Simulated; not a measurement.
One change: `C=C([SeH])CN` becomes `C=C(C)[SeH]`.

PBE0-D4/def2-TZVP geometries, multiplicity 1. Each molecule was computed in one conformer, which needn't be the lowest.

Scalar relativity is left out up to krypton.

| property | `C=C([SeH])CN` |
| --- | --- |
| HOMO energy (PBE/def2-TZVPP) / eV | -5.06 |
| HOMO energy (ωB97M-V/def2-TZVPP) / eV | -8.26 |
| HOMO energy (PBE0/def2-TZVPP) / eV | -6.13 |
| LUMO energy (PBE0/def2-TZVPP) / eV | -0.03 |
| LUMO energy (B3LYP/def2-TZVPP) / eV | -0.26 |
| size of the dipole moment (ωB97M-V/def2-TZVPP) / D | 2.63 |

(1) What does the change do to each property? (Estimate.)

Results:

(1) Computed: 
| property | `C=C(C)[SeH]` | shift |
| --- | --- | --- |
| HOMO energy (PBE/def2-TZVPP) / eV | -5.30 | -0.24 |
| HOMO energy (ωB97M-V/def2-TZVPP) / eV | -8.51 | -0.25 |
| HOMO energy (PBE0/def2-TZVPP) / eV | -6.37 | -0.24 |
| LUMO energy (PBE0/def2-TZVPP) / eV | -0.09 | -0.06 |
| LUMO energy (B3LYP/def2-TZVPP) / eV | -0.33 | -0.07 |
| size of the dipole moment (ωB97M-V/def2-TZVPP) / D | 1.31 | -1.32 |

With PBE0 the HOMO falls by 0.24 eV and the LUMO falls by 0.06 eV, so the gap widens by about 0.18 eV. PBE moves the HOMO by -0.24 eV and ωB97M-V by -0.25 eV. Dipoles are sizes alone; their direction can turn.

B3LYP here is the variant with VWN-RPA as its local correlation; programs differ in this.

Spin–orbit coupling is left out; it splits and shifts lone-pair levels of the heavy atoms by tenths of an eV.

Positive LUMOs are unbound, so they and the gaps depend on the basis.

Wall-clock times of runs on species here (10 to 12 atoms): PBE0-D4/def2-TZVPP single point (2 runs), 2.7 to 4.7 s each; wB97M-V/def2-TZVPP single point (2 runs), 8 to 18 s each; PBE0-D4/def2-TZVP relaxation (2 runs), 23 to 57 s each. They ran on 4 threads of Arm Neoverse V1 or Arm Neoverse V2. The hosts were shared, and the program was a development build.
